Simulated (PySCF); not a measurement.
CH2NO, charge -1, singlet, at a GFN2-xTB geometry (a state made from the parent by changing its charge).

Here is a job for PySCF.
```python
from pyscf import gto, scf, cc

mol = gto.M(
    atom='''
N     0.89461821   -0.77000683   -0.05385205
C    -0.27414061   -0.22065679    0.04968248
O    -0.64358705    0.97086377    0.00844482
H     1.60645784   -0.03987476   -0.19427966
H    -1.07524524   -1.01304683    0.20559058
''',
    basis='6-31g*',
    charge=-1,
    verbose=4,
)

mf = scf.RHF(mol)
mf.kernel()

mycc = cc.CCSD(mf)
mycc.diis_space = 10
mycc.kernel()
et = mycc.ccsd_t()
print('E(CCSD(T)) = %.10f' % (mycc.e_tot + et))
```

Predict the number of basis functions from CCSD(T)/6-31G* (PySCF).

46

Estimate the T1 diagnostic that CCSD(T)/6-31G* returns for this input.

0.015

Give the coupled-cluster correlation energy (without the perturbative part) at the level CCSD(T)/6-31G*.

-0.4845 Eh

Predict the total energy from CCSD(T)/6-31G*.

-168.816319 Ha

What is the computed SCF-reference HOMO-LUMO gap (CCSD(T)/6-31G*)?

16.01 eV. This is a Hartree-Fock gap set largely by the basis: the anion's LUMO is unbound, and 6-31G* has no diffuse functions, which would lower it strongly.

Estimate the SCF-reference HOMO energy that CCSD(T)/6-31G* returns for this input.

-2.92 eV
